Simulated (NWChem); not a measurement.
Species: AlH2OCl2F; SMILES of its parts O.[Cl][Al]([Cl])[F]

```xyz
7

Al    -0.1943    -0.0478     0.1951
F     -1.5519    -0.0192     1.1735
Cl     0.9595     1.7238     0.1168
Cl     0.7785    -1.8904    -0.0349
O     -1.2367     0.2731    -1.4310
H     -0.9864     1.1109    -1.8506
H     -2.1747     0.3316    -1.1901
```
Atoms are numbered in this order, from 1.

All runs: NWChem. Coordinates come from a PBE0/def2-SVP optimisation. Ions are spin-unrestricted doublets at the neutral geometry; other ion states weren't tried.

```json
[
 {"level": "B3LYP/def2-SVPD", "vertical ionisation energy, ΔSCF (eV)": "11.10", "−ε(HOMO) (eV)": "8.69", "ΔSCF minus −ε(HOMO) (eV)": "2.41"},
 {"level": "PBE/def2-SVPD", "vertical ionisation energy, ΔSCF (eV)": "10.71", "−ε(HOMO) (eV)": "7.59", "ΔSCF minus −ε(HOMO) (eV)": "3.12"},
 {"level": "LDA (Slater exchange, VWN5)/def2-SVPD", "vertical ionisation energy, ΔSCF (eV)": "10.88", "−ε(HOMO) (eV)": "7.70", "ΔSCF minus −ε(HOMO) (eV)": "3.18"}
]
```
